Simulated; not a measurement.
Mg(vinyl)2 (C4H6Mg). Charge 0, multiplicity 1. Geometry PBE0-D4/def2-SVP.

```xyz
11

Mg   -0.004    0.022   -0.098
C    -2.006   -0.551   -0.097
C    -2.385   -1.836   -0.219
H    -2.843    0.161   -0.001
H    -1.668   -2.663   -0.323
H    -3.439   -2.155   -0.223
C     1.997    0.596   -0.088
C     2.393    1.799    0.365
H     2.818   -0.044   -0.451
H     1.692    2.549    0.760
H     3.445    2.122    0.375
```

B3LYP takes the VWN-RPA correlation.

Question: Estimate the orbital energies around the gap (eV) with PBE-D4/def2-TZVP, r2SCAN-D4/def2-TZVP, B97M-V/def2-TZVP, r2SCANh-D4/def2-TZVP, B3LYP-D4/6-31G.

Answer: 
```tsv
orbital	PBE-D4/def2-TZVP	r2SCAN-D4/def2-TZVP	B97M-V/def2-TZVP	r2SCANh-D4/def2-TZVP	B3LYP-D4/6-31G
HOMO−9	-13.22	-13.89	-14.08	-14.58	-14.70
HOMO−8	-13.19	-13.86	-14.04	-14.55	-14.67
HOMO−7	-10.53	-10.95	-11.00	-11.55	-11.78
HOMO−6	-10.48	-10.90	-10.95	-11.50	-11.74
HOMO−5	-9.07	-9.42	-9.54	-9.99	-10.24
HOMO−4	-8.98	-9.33	-9.44	-9.90	-10.15
HOMO−3	-6.50	-6.67	-6.79	-7.15	-7.42
HOMO−2	-6.38	-6.56	-6.50	-6.97	-6.98
HOMO−1	-6.32	-6.50	-6.43	-6.90	-6.84
HOMO	-5.56	-5.78	-5.88	-6.24	-6.40
LUMO	-1.46	-1.22	-1.29	-0.92	-0.64
LUMO+1	-1.17	-0.74	-1.19	-0.54	-0.44
LUMO+2	-0.90	-0.60	-0.79	-0.30	-0.34
LUMO+3	-0.64	-0.26	-0.38	0.00	0.80
LUMO+4	0.62	1.12	0.85	1.39	1.61
LUMO+5	1.35	2.13	1.53	2.30	2.14
```

Wall-clock times with 11 atoms in the input: B3LYP-D4/6-31G single point, 1.1 s; PBE-D4/def2-TZVP single point, 1.8 s; r2SCAN-D4/def2-TZVP single point, 3.7 s; r2SCANh-D4/def2-TZVP single point, 4.4 s; B97M-V/def2-TZVP single point, 6.5 s. They ran on 4 threads of AMD EPYC 7R43. This isn't a like-for-like benchmark. The hosts were shared, so the times are rough. The program was a development build.
